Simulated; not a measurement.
Ideal-gas functions of C$_{2}$H$_{4}$Cl$_{2}$Si (`Cl[C@H]1C[Si@@H]1Cl`) at 800 K and 1 bar, from a frequency run at PBE0-D4/def2-TZVP.

Molar mass 127.05 g/mol, point group C1 (symmetry number 1), electronic degeneracy 1, moments of inertia 67.727, 470.601, 494.991 u Å². Harmonic wavenumbers (cm⁻¹, unscaled): 104, 144, 183, 349, 494, 570, 631, 692, 704, 756, 821, 931, 1001, 1030, 1094, 1249, 1401, 2298, 3131, 3172, 3215.

Use S(trans) = R[1.5 ln M + 2.5 ln T − 1.1517]; rotational temperatures θ = 24.2544 K / I; S(rot) = R[ln(√π/σ · √(T³/θAθBθC)) + 1.5]; for each mode x = 1.438777 ν̃/T, S = R[x/(eˣ − 1) − ln(1 − e⁻ˣ)] and H = RT x/(eˣ − 1); 1 cm⁻¹ = 0.0119627 kJ/mol; R = 8.31446 J/(mol·K).

By hand: the entropy, in J/(mol·K).

Translation 189.8. Rotation: θ = 0.3581, 0.0515, 0.049 K, giving 129.7. Vibration, mode by mode: 22.27, 19.57, 17.59, 12.32, 9.57, 8.46, 7.70, 7.01, 6.89, 6.37, 5.79, 4.94, 4.47, 4.28, 3.91, 3.14, 2.53, 0.69, 0.20, 0.19, 0.17, in all 148.1. Electronic 0.0. Sum 467.6 J/(mol·K).

By hand: H − E and G − E in kJ/mol, counted from the electronic energy.

Zero-point energy ½ × 23970 × 0.0119627 = 143.4; thermal vibration 59.9; translation, rotation and pV give 4 RT = 26.6. H − E = 229.9 kJ/mol, and G − E = 229.9 − 800 × 467.6/1000 = -144.2 kJ/mol.

Vibration gives 32 % of the entropy, 41.8 J/(mol·K) of it from the modes under 150 cm⁻¹: soft modes count most, and the harmonic formula is weakest for them. The sum counts one conformer and one mirror image; others add a mixing term.

Wall-clock times of runs on this molecule (9 atoms): PBE0-D4/def2-TZVP relaxation, 21 s; PBE0-D4/def2-TZVP vibrational analysis, 2 min. They ran on 4 threads of Arm Neoverse V2. The hosts were shared with other jobs. The program was a development build.
